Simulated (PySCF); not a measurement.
H₈N₂Si₂, SMILES N[SiH2][SiH2]N. Atoms are numbered in the order given.

```xyz
12

Si     1.1012    -0.3082    -0.6534
N      1.6537     0.9478     0.4048
Si    -1.0537    -0.6994     0.1826
N     -1.6548     0.9079     0.5337
H      1.9889    -1.5123    -0.5825
H      1.0303     0.0556    -2.1148
H      0.9326     1.5385     0.8087
H      2.5204     1.4508     0.2562
H     -1.8959    -1.5287    -0.7484
H     -1.0118    -1.4251     1.4899
H     -1.7741     1.5440    -0.2492
H     -2.4485     0.9934     1.1616
```
Charge 0, spin multiplicity 1.

Geometry: PBE0-D3(BJ)/def2-SVP. Other conformers were not sampled.

The numbers are results of PySCF with PBE/def2-TZVP, not measurements.

ESP charges are fitted to the potential on shells at 1.4 to 2.0 van der Waals radii. Atomic charges (e):

```tsv
atom	meta-Löwdin	Mulliken	ESP fit	IAO
Si1	0.45	0.21	0.39	[?]
N2	-0.71	-0.57	-0.87	[?]
Si3	0.45	0.21	0.31	[?]
N4	-0.71	-0.60	-0.85	[?]
H5	-0.09	-0.04	-0.09	[?]
H6	-0.12	-0.06	-0.12	[?]
H7	0.24	0.24	0.32	[?]
H8	0.23	0.22	0.38	[?]
H9	-0.11	-0.05	-0.12	[?]
H10	-0.08	-0.03	-0.05	[?]
H11	0.23	0.23	0.34	[?]
H12	0.23	0.23	0.36	[?]
```

Q: Some entries are withheld; supply them. (An estimate is asked for; the answer gives what the named calculation found.)

A: 
- Si1, IAO: 0.56
- N2, IAO: -0.84
- Si3, IAO: 0.56
- N4, IAO: -0.83
- H5, IAO: -0.12
- H6, IAO: -0.15
- H7, IAO: 0.27
- H8, IAO: 0.27
- H9, IAO: -0.14
- H10, IAO: -0.11
- H11, IAO: 0.26
- H12, IAO: 0.27

Computed Mayer and Wiberg (Löwdin basis) orders of the bonds:
```csv
bond,Mayer,Wiberg
Si1–N2,1.18,1.58
Si1–Si3,0.96,1.08
Si3–N4,1.13,1.53
Si1–H5,0.92,0.93
Si1–H6,0.90,0.93
N2–H7,0.90,0.94
N2–H8,0.92,0.96
Si3–H9,0.90,0.94
Si3–H10,0.94,0.93
N4–H11,0.92,0.96
N4–H12,0.92,0.96
```
